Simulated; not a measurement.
Exchange energies: the exact (Fock) value of the Kohn-Sham orbitals and density-functional approximations, in hartree. Species: Ac2+ [Rn] 7s1; Ar [Ar]; Am+ [Rn] 5f7 7s1; Lr2+ [Rn] 5f14 7s1. All-electron calculation, non-relativistic Kohn-Sham, exchange-only LDA, spin-polarised, spherical densities, point nucleus. Program: a radial shooting solver on a logarithmic mesh with Libxc functionals. Every spin shell is full or empty, so the densities are truly spherical. Functionals are evaluated on that one density, not self-consistently.

exact: Ac2+ -407.901; Ar -30.0524; Am+ -454.482; Lr2+ -519.286
LDA: Ac2+ -392.95; Ar -27.775; Am+ -438.54; Lr2+ -501.89
B88: Ac2+ -408.00; Ar -30.054; Am+ -454.79; Lr2+ -519.73
PBE: Ac2+ -406.38; Ar -29.897; Am+ -453.01; Lr2+ -517.75
PW86: Ac2+ -406.02; Ar -30.189; Am+ -452.49; Lr2+ -517.01
OPTX: Ac2+ -415.93; Ar -30.081; Am+ -464.04; Lr2+ -530.84
G96: Ac2+ -409.68; Ar -30.085; Am+ -456.68; Lr2+ -521.94
TPSS: Ac2+ -405.90; Ar -30.112; Am+ -452.39; Lr2+ -516.92
SCAN: Ac2+ -407.91; Ar -30.148; Am+ -454.57; Lr2+ -519.35
MS2: Ac2+ -405.02; Ar -30.066; Am+ -451.46; Lr2+ -515.90
MVS: Ac2+ -407.97; Ar -30.005; Am+ -454.66; Lr2+ -519.52

Cost: 4 timed runs behind this took 0.13 to 0.39 s of wall time each, on one thread (processor not recorded).
